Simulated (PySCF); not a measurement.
BH3Se2, SMILES [SeH]B[SeH]. Heavy atoms are numbered as in [BH:1]([SeH:3])[SeH:5]. Hydrogens are named by the atom that carries them.

Geometry: B3LYP-D3(BJ)/def2-SVP. The structure was generated by enumeration, and PubChem lists no compound with its InChIKey, so it may never have been made. The values are those of a single conformer.

Level of theory: PBE0/def2-TZVPD run with PySCF.

Mulliken values depend strongly on the basis, most of all with diffuse functions as here. Atomic charges (e), one atom of each kind:

```
atom       meta-Löwdin    IAO  Mulliken
---------  -----------  -----  --------
B1 (BH)          -0.25  -0.28      0.20
H on B1           0.04   0.04      0.03
Se3 (SeH)         0.03   0.05     -0.27
H on Se3          0.08   0.07      0.16
```
